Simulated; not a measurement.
`F[CH2][In]([SH])[Cl]` + CH₃OH → `C[O][In]([SH])[Cl]` + `CF`  (ligand exchange at the In–C bond)

Isolated molecules relaxed with PBE0-D4/def2-TZVP; ΔE leaves out vibrations. CCSD(T)/CBS adds triple-zeta CCSD(T) − MP2 to the extrapolated MP2 energy (def2 sets, frozen cores). This one scheme is used for every species. Functionals use def2-TZVPP. Elements past krypton have def2 core potentials. For In outer-core shells are correlated without core-valence functions, which leaves a few kJ/mol of doubt a bond. One conformer a species, not always the lowest.

```tsv
level	ΔE (kJ/mol)
ωB97X-V	-52.0
RPA@PBE/def2-TZVPP	-53.3
SCS-MP2/def2-TZVPP	-56.9
HF/def2-QZVPP	-60.9
```

(1) What does CCSD(T)/CBS give? (Best estimate.)

Largest T1 diagnostic among the species: 0.015.

Answers

(1) The program gave: -56.1 kJ/mol. The listed levels differ from it by 4.1, 2.8, -0.8, -4.8 kJ/mol.

Leaving LDA and LC-ωPBE aside and taking each functional with its dispersion term where it has one, the values, not all of them listed here, spread over 13.5 kJ/mol, from B97M-V to HSE06-D4. LDA lies +3.5 kJ/mol from PBE without D4. In def2-TZVPP, CCSD(T) changes the Hartree–Fock value by +6.8 kJ/mol (the triples alone add −0.9 kJ/mol) and MP2 changes it by +4.8 kJ/mol.

CCSD(T)/CBS has its own doubt, a few kJ/mol and more with outer-core shells, so smaller differences from it don't rank the levels.

Wall times of runs on species here (5 to 9 atoms): HSE06-D4/def2-TZVPP single point, 0.65 s on 2 threads; PBE0-D4/def2-TZVP vibrational analysis (4 runs), 7.5 s to 2.9 min each on 2 to 4 threads. They ran on Arm Neoverse V2 or Intel Xeon Platinum 8175M (where recorded). Some hosts were shared, and the program was a development build.
